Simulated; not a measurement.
All-electron atom: U IV in [Rn] 6d2 7s1 (not the ground configuration).

Calculated with a radial shooting solver on a logarithmic mesh with Libxc functionals: scalar-relativistic Kohn-Sham, PBE, spin-polarised, spherical densities, finite nucleus; open shells are filled with parallel spins first (spin-orbit coupling, left out, can overturn this in heavy ions); Fermi nuclear charge, rms radius 5.8571 fm.

Energy parts (eV):
| part | energy |
|---|---|
| total | -760809.86 |
| kinetic | 893499.90 |
| electron-nucleus | -1921161.95 |
| Hartree | 279642.77 |
| exchange-correlation | -12790.58 |

Orbitals (lengths in bohr, moments of r in powers of bohr; r(max) is where P^2 peaks):
orbital  occ.  eigenvalue (eV)       <r^4>      <r>    r(max)
1s up       1        -115960.0   1.961e-07  0.01366  0.008131
1s down     1        -115960.0   1.961e-07  0.01366  0.008131
2s up       1        -21718.46  0.00002685  0.05733   0.04832
2s down     1        -21718.40  0.00002685  0.05733   0.04832
2p up       3        -18064.83  0.00002441  0.05340   0.04127
2p down     3        -18064.78  0.00002441  0.05340   0.04127
3s up       1        -5516.075   0.0009470   0.1479    0.1367
3s down     1        -5516.044   0.0009470   0.1479    0.1367
3p up       3        -4501.110    0.001128   0.1521    0.1395
3p down     3        -4501.077    0.001128   0.1521    0.1395
3d up       5        -3616.992   0.0008713   0.1384    0.1140
3d down     5        -3616.944   0.0008713   0.1384    0.1140
4s up       1        -1436.935     0.01914   0.3203    0.3045
4s down     1        -1436.877     0.01914   0.3203    0.3045
4p up       3        -1105.091     0.02657   0.3449    0.3253
4p down     3        -1105.034     0.02656   0.3449    0.3253
4d up       5        -770.0270     0.03342   0.3579    0.3284
4d down     5        -769.9596     0.03342   0.3579    0.3284
4f up       7        -415.0248     0.03859   0.3544    0.2854
4f down     7        -414.9534     0.03858   0.3544    0.2854
5s up       1        -351.2976      0.3429   0.6660    0.6330
5s down     1        -351.1160      0.3429   0.6660    0.6330
5p up       3        -248.2649      0.5585   0.7478    0.7025
5p down     3        -248.0920      0.5582   0.7478    0.7026
5d up       5        -138.9607       1.108   0.8717    0.7923
5d down     5        -138.7805       1.102   0.8712    0.7924
6s up       1         -82.2835       7.052    1.419     1.323
6s down     1         -81.5538       6.840    1.409     1.319
6p up       3         -55.2243       14.61    1.693     1.552
6p down     3         -53.9882       14.03    1.675     1.540
6d up       2         -28.6109       51.78    2.290     2.028
6d down     0         -26.7327       50.89    2.274     2.001
7s up       1         -25.9797       142.8    3.029     2.846
7s down     0         -24.0657       144.2    3.038     2.857

The highest occupied level is 7s up at -25.980 eV. The configuration is held as typed, so some empty levels lie below it. Spin moment in Bohr magnetons: 3. The spin density at the nucleus is 307.3 e/bohr^3 (1s 0.9, 2s -0.9, 3s 0.1, 4s 1.0, 5s 0.0, 6s -28.9, 7s 335.1). The density falls to 0.001 e/bohr^3 at r = 4.26 bohr.

Cost: the run behind this took 0.31 s of wall time on one thread (processor not recorded).
